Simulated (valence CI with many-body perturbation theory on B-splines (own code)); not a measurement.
# E1 line list for Es⁶⁶⁺

Calculated by relativistic CI+MBPT: five valence electrons over a frozen Dirac-Fock core [Ar] 3d10, radial functions for each j: 9 s, 9 p, 8 d, 6 f, 3 g, 1 h, with the one-electron correlation potential Σ1 (screened to all orders), the two-electron term Σ2, the three-electron term Σ3, Breit, model QED; selected single and double excitations, second order for the rest (own B-spline code, finite nucleus).

The last digits are not significant, and no measured levels were compared; by estimate large intervals hold to a few tenths of a per cent, small ones and those within an open d or f shell to about a per cent. Among the levels kept, up to 540 cm⁻¹ of a level comes from second order outside the variational space, and about a tenth of that is noise between levels of different J, which matters for small intervals.

Lines 1 to 50 of 223 in falling wavelength, among levels below 1089.6 eV, chosen from the strongest by gf and those to the six lowest levels. Wavelengths and rates use the calculated energies. Electric multipoles are in the length gauge, E1 and E2 with the static RPA response of the core. Weak lines are less certain than strong ones. Lines between different terms over intervals too small for the method are left out, as are lines whose strength nearly cancels.

Levels are named by their leading jj configuration (3d3/2^4 stands for four electrons in 3d with j = 3/2), which in mixed levels can hold well under half, so a name can repeat and another be missing. Letters in brackets count levels of one name in rising energy.

```csv
λ vac (nm),Upper,Lower,A (s⁻¹),log gf,Branch %
11.85,(4s^2 4p1/2 4p3/2^2) J=3/2,(4s^2 4p1/2^2 4d5/2) J=5/2,2.17e+06,-4.74,0.2
11.03,(4s^2 4p1/2 4p3/2^2) J=5/2,(4s^2 4p1/2^2 4d5/2) J=5/2,7.06e+06,-4.11,2.3
9.135,(4s 4p1/2^2 4p3/2 4d3/2) J=5/2 [a],(4s^2 4p1/2 4p3/2 4d3/2) J=3/2 [b],7.53e+09,-1.25,5.8
8.396,(4s 4p1/2^2 4p3/2 4d3/2) J=7/2,(4s^2 4p1/2 4p3/2 4d3/2) J=5/2 [b],1.99e+10,-0.78,14.9
7.900,(4s 4p1/2^2 4p3/2 4d3/2) J=3/2 [b],(4s^2 4p1/2 4p3/2 4d3/2) J=1/2 [b],7.74e+09,-1.54,0.2
7.846,(4s 4p1/2^2 4p3/2 4d3/2) J=3/2 [b],(4s^2 4p1/2 4p3/2 4d3/2) J=3/2 [b],1.79e+10,-1.18,0.5
7.779,(4s 4p1/2^2 4p3/2 4d5/2) J=9/2,(4s^2 4p1/2 4p3/2 4d5/2) J=9/2,2.21e+10,-0.70,35.1
7.750,(4s 4p1/2^2 4p3/2 4d5/2) J=7/2 [a],(4s^2 4p1/2 4p3/2 4d5/2) J=7/2 [b],1.39e+10,-1.00,1.0
7.659,(4s 4p1/2^2 4p3/2 4d3/2) J=5/2 [a],(4s^2 4p1/2 4p3/2 4d3/2) J=7/2,6.53e+09,-1.46,5.1
7.631,(4s 4p1/2^2 4p3/2 4d5/2) J=7/2 [a],(4s^2 4p1/2 4p3/2 4d5/2) J=5/2 [b],1.96e+10,-0.86,1.4
7.568,(4s 4p1/2^2 4p3/2^2) J=5/2,(4s^2 4p1/2 4p3/2^2) J=5/2,2.50e+10,-0.89,1.7
7.493,(4s 4p1/2^2 4p3/2 4d3/2) J=1/2 [b],(4s^2 4p1/2 4p3/2 4d3/2) J=1/2 [b],2.53e+10,-1.37,0.4
7.359,(4s 4p1/2^2 4p3/2 4d5/2) J=9/2,(4s^2 4p1/2 4p3/2 4d5/2) J=7/2 [a],4.08e+10,-0.48,64.6
7.342,(4s 4p1/2^2 4p3/2 4d3/2) J=5/2 [a],(4s^2 4p1/2 4p3/2 4d3/2) J=3/2 [a],9.99e+09,-1.31,7.7
7.324,(4s 4p1/2^2 4p3/2 4d3/2) J=5/2 [b],(4s^2 4p1/2 4p3/2 4d3/2) J=5/2 [b],1.92e+10,-1.03,0.3
7.323,(4s 4p1/2^2 4p3/2 4d5/2) J=5/2 [a],(4s^2 4p1/2 4p3/2 4d5/2) J=5/2 [a],3.15e+10,-0.82,1.8
7.305,(4s 4p1/2^2 4p3/2 4d3/2) J=3/2 [a],(4s^2 4p1/2 4p3/2 4d3/2) J=3/2 [a],2.43e+10,-1.11,6.8
7.292,(4s 4p1/2^2 4p3/2 4d5/2) J=7/2 [b],(4s^2 4p1/2 4p3/2 4d5/2) J=7/2 [b],1.14e+10,-1.14,0.2
7.285,(4s 4p1/2^2 4p3/2 4d3/2) J=7/2,(4s^2 4p1/2 4p3/2 4d3/2) J=7/2,3.21e+10,-0.69,24.1
7.282,(4s 4p1/2^2 4p3/2 4d3/2) J=1/2 [a],(4s^2 4p1/2 4p3/2 4d3/2) J=1/2 [a],3.73e+10,-1.23,36.3
7.282,(4s 4p1/2^2 4p3/2 4d3/2) J=1/2 [a],(4s^2 4p1/2 4p3/2 4d3/2) J=3/2 [a],1.65e+10,-1.58,16.1
7.280,(4s 4p1/2^2 4p3/2 4d3/2) J=5/2 [a],(4s^2 4p1/2 4p3/2 4d3/2) J=5/2 [a],3.11e+10,-0.83,24.0
7.243,(4s 4p1/2^2 4p3/2 4d3/2) J=3/2 [a],(4s^2 4p1/2 4p3/2 4d3/2) J=5/2 [a],2.60e+10,-1.09,7.3
7.226,(4s 4p1/2^2 4p3/2^2) J=5/2,(4s^2 4p1/2 4p3/2^2) J=3/2,3.54e+10,-0.78,2.5
7.199,(4s 4p1/2^2 4p3/2 4d5/2) J=5/2 [a],(4s^2 4p1/2 4p3/2 4d5/2) J=3/2 [a],4.03e+10,-0.73,2.3
7.187,(4s 4p1/2^2 4p3/2 4d5/2) J=7/2 [b],(4s^2 4p1/2 4p3/2 4d5/2) J=5/2 [b],1.85e+10,-0.94,0.4
7.122,(4s 4p1/2^2 4p3/2 4d5/2) J=1/2,(4s^2 4p1/2 4p3/2 4d5/2) J=3/2 [b],6.66e+10,-0.99,4.9
7.060,(4s 4p1/2^2 4p3/2 4d5/2) J=3/2 [b],(4s^2 4p1/2 4p3/2 4d5/2) J=1/2,3.54e+10,-0.98,0.7
7.022,(4s 4p1/2^2 4p3/2^2) J=1/2,(4s^2 4p1/2 4p3/2^2) J=1/2,8.02e+10,-0.93,2.3
6.981,(4s 4p1/2^2 4p3/2 4d5/2) J=3/2 [b],(4s^2 4p1/2 4p3/2 4d5/2) J=3/2 [b],4.74e+10,-0.86,0.9
6.971,(4s 4p1/2^2 4p3/2 4d5/2) J=3/2 [a],(4s^2 4p1/2 4p3/2 4d5/2) J=5/2 [a],4.92e+10,-0.84,1.3
6.950,(4s 4p1/2^2 4p3/2^2) J=3/2,(4s^2 4p1/2 4p3/2^2) J=1/2,8.22e+07,-3.62,0.0
6.941,(4s 4p1/2^2 4p3/2 4d3/2) J=7/2,(4s^2 4p1/2 4p3/2 4d3/2) J=5/2 [a],7.06e+09,-1.39,5.3
6.859,(4s 4p1/2^2 4p3/2 4d5/2) J=3/2 [a],(4s^2 4p1/2 4p3/2 4d5/2) J=3/2 [a],1.41e+10,-1.40,0.4
6.844,(4s 4p1/2^2 4p3/2 4d5/2) J=7/2 [a],(4s^2 4p1/2 4p3/2 4d5/2) J=9/2,2.59e+10,-0.84,1.8
6.769,(4s^2 4p1/2 4d3/2^2) J=3/2,(4s^2 4p1/2 4p3/2 4d5/2) J=5/2 [a],1.05e+10,-1.54,0.0
6.695,(4s 4p1/2^2 4p3/2 4d5/2) J=5/2 [b],(4s^2 4p1/2 4p3/2 4d5/2) J=7/2 [b],8.18e+10,-0.48,1.5
6.606,(4s 4p1/2^2 4p3/2 4d5/2) J=5/2 [b],(4s^2 4p1/2 4p3/2 4d5/2) J=5/2 [b],2.89e+10,-0.95,0.5
6.561,(4s 4p1/2^2 4p3/2^2) J=3/2,(4s^2 4p1/2 4p3/2^2) J=5/2,9.37e+10,-0.62,1.5
6.516,(4s 4p1/2^2 4p3/2 4d5/2) J=7/2 [a],(4s^2 4p1/2 4p3/2 4d5/2) J=7/2 [a],1.21e+10,-1.21,0.8
6.486,(4s 4p1/2^2 4p3/2 4d3/2) J=3/2 [b],(4s^2 4p1/2 4p3/2 4d3/2) J=1/2 [a],1.45e+10,-1.44,0.4
6.484,(4s 4p1/2^2 4p3/2 4d5/2) J=7/2 [b],(4s^2 4p1/2 4p3/2 4d5/2) J=9/2,6.19e+10,-0.51,1.2
6.464,(4s 4p1/2^2 4p3/2 4d3/2) J=5/2 [b],(4s^2 4p1/2 4p3/2 4d3/2) J=7/2,8.97e+10,-0.47,1.3
6.437,(4s 4p1/2^2 4p3/2 4d3/2) J=3/2 [b],(4s^2 4p1/2 4p3/2 4d3/2) J=5/2 [a],4.95e+10,-0.91,1.4
6.361,(4s 4p1/2^2 4p3/2^2) J=1/2,(4s^2 4p1/2 4p3/2^2) J=3/2,5.04e+08,-3.21,0.0
6.302,(4s 4p1/2^2 4p3/2^2) J=3/2,(4s^2 4p1/2 4p3/2^2) J=3/2,3.11e+10,-1.13,0.5
6.258,(4s 4p1/2^2 4p3/2 4d5/2) J=3/2 [b],(4s^2 4p1/2 4p3/2 4d5/2) J=5/2 [a],1.90e+10,-1.35,0.4
6.237,(4s 4p1/2^2 4p3/2 4d3/2) J=5/2 [b],(4s^2 4p1/2 4p3/2 4d3/2) J=3/2 [a],8.06e+09,-1.55,0.1
6.209,(4s 4p1/2^2 4p3/2 4d3/2) J=1/2 [b],(4s^2 4p1/2 4p3/2 4d3/2) J=3/2 [a],7.12e+10,-1.08,1.2
6.190,(4s 4p1/2^2 4p3/2 4d5/2) J=7/2 [b],(4s^2 4p1/2 4p3/2 4d5/2) J=7/2 [a],2.88e+10,-0.88,0.6
```

Timing: the run behind this needed 3.9 min of wall time on one thread of Intel Xeon Platinum 8488C (Sapphire Rapids). The host was shared with other jobs, which can slow a run.
